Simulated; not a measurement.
# A barrier at the coupled-cluster level

Start structure (C₂H₇AlF₂, singlet), relaxed at PBE0-D4/def2-TZVP:

```csv
atom,x (Å),y (Å),z (Å)
Al1,-0.9417,-0.8148,0.0132
F2,-0.6762,-1.9078,-1.1943
C3,0.1210,-0.8110,1.6221
F4,-2.3465,0.0445,-0.0957
H5,0.6567,0.1457,-1.5772
C6,0.5686,1.1801,-1.2283
H7,0.0983,0.1633,2.1156
H8,1.1613,-1.0730,1.4159
H9,-0.2641,-1.5460,2.3356
H10,-0.4336,1.4204,-0.8577
H11,0.7462,1.8198,-2.0923
H12,1.3099,1.3786,-0.4567
```

The step: CH₃AlF₂ ([CH3][Al]([F])[F]) + CH₄ → C₂H₆AlF ([CH3][Al]([CH3])[F]) + HF (still joined by a long Al–F bond); bonds formed: Al1–C6, F2–H5; bonds broken: H5–C6; bonds weakened to dative contacts: Al1–F2. Computed with an electronic-structure code (basis: def2-TZVPP and def2-QZVPP); correlated methods freeze the cores. Extrapolation: Hartree–Fock as exp(−7.88 √X), correlation as X^−2.97. Energies below are by CCSD(T) at an estimated basis limit (MP2 extrapolated from triple and quadruple zeta, plus CCSD(T) − MP2 in triple zeta).

What are the electronic barrier and the energy of the step, from the start structure to the end structure? (To be estimated.)

By the calculation: Barrier 189.0 kJ/mol; step energy 156.4 kJ/mol (uphill); reverse barrier, their difference, 32.6 kJ/mol. Barrier and step energy count from the start structure, the reverse barrier from the end structure.

The saddle point: One imaginary mode of 414i cm⁻¹.
```json
{"pair": "Al1–C6", "start (Å)": "2.79", "saddle (Å)": "2.04", "end (Å)": "1.94"}
{"pair": "F2–H5", "start (Å)": "2.48", "saddle (Å)": "1.03", "end (Å)": "0.96"}
{"pair": "Al1–F2", "start (Å)": "1.65", "saddle (Å)": "1.95", "end (Å)": "2.09"}
{"pair": "H5–C6", "start (Å)": "1.10", "saddle (Å)": "1.64", "end (Å)": "3.42"}
```

Zero-point energy (harmonic, PBE0-D4): ZPE is 228.7 kJ/mol at the start and 220.3 kJ/mol at the saddle, so the barrier goes from 189.0 to 180.6 kJ/mol.

T1 diagnostic: at most 0.012.

Labels in which every atom is bracketed show which atoms are joined, not bond orders.

For scale, one of the runs: CCSD(T)/def2-TZVPP, 264 basis functions, launched by `dft run in.yaml --threads 8 --pin off --events-out ev --progress --plain --max-ram 19148MiB`. Time: 33 s of wall clock on 8 CPU threads of an Intel Xeon Platinum 8559C; the host was shared. Peak host memory: 6.7 GiB.
